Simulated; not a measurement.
Values are calculated unless marked as measured or tabulated.
Ionisation of Hs+, [Rn] 5f14 6d5 7s2, to Hs2+, [Rn] 5f14 6d5 7s1, under several functionals. Scalar-relativistic Kohn-Sham, spin-unpolarised, spherical densities, finite nucleus; a radial shooting solver on a logarithmic mesh with Libxc functionals.

functional	E(Hs+) (hartree)	Exc (hartree)	IE (eV)	-e(HOMO) (eV)	<r> HOMO (bohr)	IE error (eV)
PBEsol	-42515.2928	-626.6448	19.755	14.192	1.953	+1.555
SOGGA	-42514.4190	-625.7651	19.638	14.091	1.953	+1.438
RPBE	-42525.9428	-637.1908	19.582	14.064	1.954	+1.382
LDA (Slater exchange, VWN5 correlation)	-42504.7817	-616.2786	20.006	14.405	1.953	+1.806
XLYP	-42528.1888	-639.3139	19.641	14.002	1.961	+1.441
exchange-only B88	-42520.3617	-631.4715	18.811	13.101	1.971	+0.611

NIST Atomic Spectra Database: 18.2 eV (semi-empirical). Closest: exchange-only B88. The Delta-SCF values span 1.20 eV, the total energies 23.41 hartree. The highest occupied level is 6d. Spin polarisation and multiplet splitting are left out, so open shells lie too high by an amount that depends on their filling. Spin-orbit splitting is averaged out at the scalar-relativistic level.

Beside tabulated values, note that spin-unpolarised runs miss the spin-polarisation part of the exchange energy of open shells, and scalar-relativistic runs lack spin-orbit coupling.

Cost: 12 timed runs behind this took 0.24 to 0.26 s of wall time each (median 0.25 s), on one thread (processor not recorded).
